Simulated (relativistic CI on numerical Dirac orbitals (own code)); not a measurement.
**Level scheme of Cf**

Computed by Dirac-Coulomb-Breit CI, KLI orbitals optimised for each configuration, model QED (radiative potential, 1s self-energy scaled to tabulated hydrogen-like ionisation energies), valence Slater integrals scaled by 0.85, P86 correlation energy added to each configuration (own radial code, finite nucleus).

CI space (outside the closed core [Rn]): 5f¹⁰7s², 5f⁹7s²6d, 5f¹⁰7s7p, 5f⁹7s²7p, 5f¹⁰7s6d, 5f¹¹7s, 5f¹⁰7s8p, 5f¹¹7g, 5f¹¹7p. Double excitations out of closed p, d and f shells are left out; levels of such configurations are missing from the list, as are those of other unlisted configurations, and high levels can miss mixing partners.

The lowest level is 5f¹⁰7s² ⁵I8, with 77 % of that term; Hund's rules for 5f¹⁰7s² give ⁵I with J = 8, in agreement.

```tsv
No.	Configuration	Term	J	E (eV)	%	Next component (%)	Landé g	jj configuration (%)
1	5f¹⁰7s²	⁵I	8	0.0000	77	20 ³K	1.218	5f7/2^4 (79)
2	5f⁹7s²6d	⁷H°	8	0.8651	52	22 ⁵I°	1.306	5f7/2^3 6d3/2 (43)
3	5f⁹7s²6d	⁷H°	7	0.9399	32	24 ⁷G°	1.306	5f7/2^3 6d3/2 (57)
4	5f¹⁰7s²	⁵I	7	1.1114	89	9 ³K	1.161	5f5/2^5 5f7/2^5 (87)
5	5f⁹7s²6d	⁷I°	9	1.1720	61	23 ⁵K°	1.282	5f7/2^3 6d5/2 (33)
6	5f⁹7s²6d	⁷F°	6	1.2124	33	20 ⁷G°	1.361	5f7/2^3 6d3/2 (57)
7	5f¹⁰7s²	³G	5	1.2579	40	28 ⁵F	1.197	5f7/2^4 (84)
8	5f¹⁰7s²	⁵I	6	1.4611	54	30 ³H	1.115	5f7/2^4 (42)
9	5f¹⁰7s7p	⁷H°	8	1.5020	43	22 ⁵I°	1.288	5f7/2^4 7s 7p1/2 (75)
10	5f¹⁰7s²	³D	2	1.5336	27	25 ³P	1.289	5f7/2^4 (91)
11	5f⁹7s²6d	⁷K°	10	1.5805	69	24 ⁵L°	1.262	5f7/2^3 6d5/2 (62)
12	5f⁹7s²6d	⁵I°	8	1.5988	34	19 ⁷H°	1.234	5f7/2^3 6d5/2 (33)
13	5f¹⁰7s7p	⁷I°	9	1.6539	42	29 ⁵K°	1.261	5f7/2^4 7s 7p1/2 (61)
14	5f⁹7s²6d	⁷F°	6	1.6569	28	26 ⁷H°	1.305	5f7/2^3 6d5/2 (32)
15	5f⁹7s²6d	⁵K°	9	1.6940	49	17 ³L°	1.193	5f7/2^3 6d3/2 (39)
16	5f⁹7s²6d	⁷G°	7	1.7056	34	19 ⁵H°	1.288	5f7/2^3 6d5/2 (40)
17	5f⁹7s²7p	⁷G	7	1.7625	37	32 ⁵H	1.317	5f7/2^3 7p1/2 (61)
18	5f⁹7s²7p	⁵I	8	1.7888	40	27 ⁷H	1.259	5f7/2^3 7p1/2 (60)
19	5f¹⁰7s7p	⁵H°	7	1.7928	19	17 ⁵I°	1.211	5f7/2^4 7s 7p1/2 (47)
20	5f¹⁰7s7p	³K°	8	1.7940	29	19 ⁵K°	1.170	5f7/2^4 7s 7p1/2 (59)
21	5f⁹7s²6d	⁷H°	5	1.8298	31	13 ⁵G°	1.254	5f7/2^3 6d3/2 (39)
22	5f⁹7s²6d	⁷P°	4	1.8339	22	18 ⁵D°	1.380	5f7/2^3 6d3/2 (58)
23	5f⁹7s²6d	⁷F°	5	1.8902	36	16 ⁵G°	1.372	5f5/2^5 5f7/2^4 6d3/2 (36)
24	5f⁹7s²6d	⁵P°	3	1.8967	22	18 ⁵D°	1.485	5f7/2^3 6d3/2 (67)
25	5f⁹7s²6d	⁷I°	6	1.9383	22	16 ⁵H°	1.190	5f7/2^3 6d3/2 (44)
26	5f¹⁰7s²	⁵F	4	1.9902	24	22 ³F	1.037	5f7/2^4 (56)
27	5f⁹7s²6d	⁷I°	7	2.0243	36	23 ⁵H°	1.226	5f5/2^5 5f7/2^4 6d3/2 (36)
28	5f¹⁰7s7p	⁷K°	10	2.0387	78	20 ⁵L°	1.276	5f7/2^4 7s 7p3/2 (78)
29	5f¹⁰7s²	⁵I	5	2.0489	50	25 ⁵F	1.063	5f5/2^5 5f7/2^5 (72)
30	5f¹⁰7s6d	⁷I	9	2.0749	68	16 ⁵K	1.298	5f7/2^4 7s 6d3/2 (40)
31	5f¹⁰7s²	⁵F	4	2.0844	33	21 ⁵I	1.054	5f5/2^5 5f7/2^5 (47)
32	5f¹⁰7s6d	⁷H	8	2.0848	48	23 ⁷I	1.308	5f7/2^4 7s 6d3/2 (65)
33	5f¹⁰7s7p	⁵K°	9	2.0933	44	33 ⁷I°	1.246	5f7/2^4 7s 7p3/2 (76)
34	5f⁹7s²6d	⁷D°	4	2.0967	21	18 ⁷F°	1.481	5f7/2^3 6d3/2 (41)
35	5f⁹7s²6d	⁵G°	6	2.1322	40	20 ³H°	1.237	5f7/2^3 6d3/2 (31)
36	5f¹⁰7s²	³K	8	2.1401	40	19 ⁵I	1.096	5f5/2^5 5f7/2^5 (68)
37	5f¹⁰7s6d	⁷K	10	2.1575	73	18 ⁵L	1.271	5f7/2^4 7s 6d5/2 (57)
38	5f¹⁰7s6d	⁷G	7	2.1576	53	18 ⁵H	1.356	5f7/2^4 7s 6d3/2 (75)
39	5f¹⁰7s7p	⁵I°	8	2.1635	39	21 ³K°	1.220	5f7/2^4 7s 7p3/2 (76)
40	5f¹⁰7s7p	⁵H°	7	2.2244	21	18 ³I°	1.225	5f7/2^4 7s 7p3/2 (47)
41	5f¹⁰7s6d	⁷L	11	2.2302	77	20 ⁵M	1.250	5f7/2^4 7s 6d5/2 (79)
42	5f⁹7s²6d	⁵F°	5	2.2305	21	17 ⁷G°	1.279	5f7/2^3 6d3/2 (51)
43	5f⁹7s²6d	⁷I°	8	2.2474	32	25 ⁵I°	1.237	5f5/2^5 5f7/2^4 6d5/2 (33)
44	5f⁹7s²6d	⁷H°	7	2.2494	23	16 5f¹⁰7s7p ³I°	1.217	5f7/2^4 7s 7p3/2 (36)
45	5f⁹7s²6d	⁵G°	6	2.2639	20	19 ⁷F°	1.275	5f7/2^3 6d3/2 (25)
46	5f⁹7s²6d	⁷H°	4	2.2834	27	18 ⁷P°	1.278	5f5/2^5 5f7/2^4 6d3/2 (32)
47	5f¹⁰7s7p	³H°	6	2.3001	32	19 ⁵H°	1.168	5f7/2^4 7s 7p3/2 (62)
48	5f¹⁰7s²	⁵G	6	2.3094	53	21 ⁵I	1.251	5f5/2^5 5f7/2^5 (39)
49	5f⁹7s²6d	⁷H°	3	2.3311	31	17 ⁵G°	1.092	5f5/2^5 5f7/2^4 6d3/2 (34)
50	5f¹⁰7s6d	⁵K	9	2.3670	44	20 ⁷K	1.205	5f7/2^4 7s 6d5/2 (47)
51	5f¹⁰7s6d	⁵H	7	2.3785	25	19 ⁵I	1.245	5f7/2^4 7s 6d3/2 (50)
52	5f¹⁰7s6d	⁵L	10	2.3960	49	25 ⁷L	1.185	5f7/2^4 7s 6d5/2 (51)
53	5f⁹7s²6d	⁵D°	0	2.4071	44	35 ³P°		5f7/2^3 6d3/2 (79)
54	5f⁹7s²6d	⁵G°	6	2.4135	32	23 ⁷G°	1.294	5f7/2^3 6d5/2 (56)
55	5f⁹7s²6d	⁷D°	5	2.4141	30	21 ⁵F°	1.365	5f5/2^5 5f7/2^4 6d3/2 (30)
56	5f¹⁰7s6d	⁵I	8	2.4211	26	19 ⁷H	1.218	5f7/2^4 7s 6d3/2 (45)
57	5f⁹7s²6d	⁵H°	7	2.4247	28	20 ⁵I°	1.217	5f7/2^3 6d3/2 (30)
58	5f¹⁰7s²	⁵S	2	2.4310	49	14 ⁵F	1.555	5f5/2^5 5f7/2^5 (66)
59	5f⁹7s²6d	⁷H°	8	2.4329	41	24 ⁵I°	1.285	5f7/2^3 6d5/2 (42)
60	5f¹⁰7s6d	⁵G	6	2.4589	23	19 ⁷G	1.265	5f7/2^4 7s 6d3/2 (46)
61	5f⁹7s²6d	⁷H°	2	2.4752	18	13 ⁵D°	1.004	5f5/2^5 5f7/2^4 6d3/2 (35)
62	5f⁹7s²6d	⁵H°	5	2.4990	21	20 ⁷I°	1.152	5f5/2^5 5f7/2^4 6d3/2 (42)
63	5f¹⁰7s²	³G	4	2.5278	27	25 ⁵G	1.145	5f5/2^5 5f7/2^5 (58)
64	5f⁹7s²6d	⁷H°	7	2.5451	27	26 ⁵H°	1.269	5f7/2^3 6d5/2 (39)
65	5f¹⁰7s²	⁵F	3	2.5520	66	17 ³D	1.236	5f5/2^5 5f7/2^5 (86)
66	5f¹⁰7s6d	³L	9	2.5522	42	23 ⁵L	1.096	5f7/2^4 7s 6d3/2 (59)
67	5f⁹7s²7p	⁷H	8	2.5554	40	40 ⁵I	1.278	5f7/2^3 7p3/2 (59)
68	5f⁹7s²6d	⁷G°	4	2.5586	23	22 ⁷F°	1.290	5f5/2^5 5f7/2^4 6d3/2 (36)
69	5f⁹7s²6d	⁵F°	5	2.5687	21	15 ⁵G°	1.273	5f7/2^3 6d5/2 (31)
70	5f⁹7s²6d	⁷H°	2	2.5723	29	18 ⁵G°	0.809	5f7/2^3 6d3/2 (27)
```

Energies count from the lowest computed level; ° marks odd parity. Filled j subshells are mostly left out of the jj labels.

The mean weight of the leading LS term, summed over parents, in these 70 levels is 39 %, and that of the leading jj configuration (from the same eigenvectors) 52 %, so jj coupling describes them better and the LS labels are nominal.

For a near-neutral ion this model can misplace configurations by up to about 10,000 cm⁻¹ (more where the count of f electrons changes) and terms by 10 to 25 % of their spread. Rates follow the energies as ν³ (E1, M1) or ν⁵ (E2), so they and the lifetimes can be off by large factors. The fine structure of a lone outer electron comes out too small, for d and f at times inverted, and misplaced configurations move strength between like terms. 1 of the 11 excited levels that our extract of the measured tables holds in this range could be paired (the sources list more); they are missed by 11260 cm⁻¹ on average and 11260 at most, and levels without a partner can miss by more. Some levels of the ground configuration have no partner and can miss by 10 % or more.

LS names give the leading component of a level, which can be under half, so a name can repeat, a term be missing and a line seem to break the LS rules.

The calculation behind this took 11 s (wall time) on one thread of Arm Neoverse V2. The host was shared with other jobs, which can slow a run.
